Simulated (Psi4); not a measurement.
CH7FN2Sn (SMILES [CH3][Sn]([NH2])([NH2])[F]), singlet, at a GFN2-xTB geometry (such geometries of metal compounds can be far from the true shape) (core potentials on Sn).

Input for Psi4:
```
memory 2 GB

molecule mol {
0 1
C     2.031071   -0.409764    0.672031
Sn    0.008672    0.020551    0.043701
N    -1.439316   -0.798766    1.213915
N    -0.403347    1.992453   -0.249522
F    -0.184453   -0.865098   -1.764403
H     1.990215   -0.969592    1.598281
H     2.552197    0.527576    0.823344
H     2.519741   -0.992524   -0.099339
H    -1.502558   -1.801521    1.075474
H    -2.360643   -0.427742    1.009181
H     0.120909    2.368044   -1.032350
H    -1.381166    2.156836   -0.462964
}

set {
  basis def2-svpd
  reference rks
}

energy('pbe')
print_variables()
```

Task: What is the computed number of basis functions (PBE/def2-SVPD (Psi4))?

Result: 171

Task: What is the computed nuclear repulsion energy (PBE/def2-SVPD)?

Result: 293.7746 Eh

Task: Predict the total energy from PBE/def2-SVPD.

Result: -465.5523 Eh

Task: Estimate the dipole moment that PBE/def2-SVPD returns for this input.

Result: 1.53 D

Task: Roughly what does it cost on one core?

Result: very roughly 26 core-seconds.
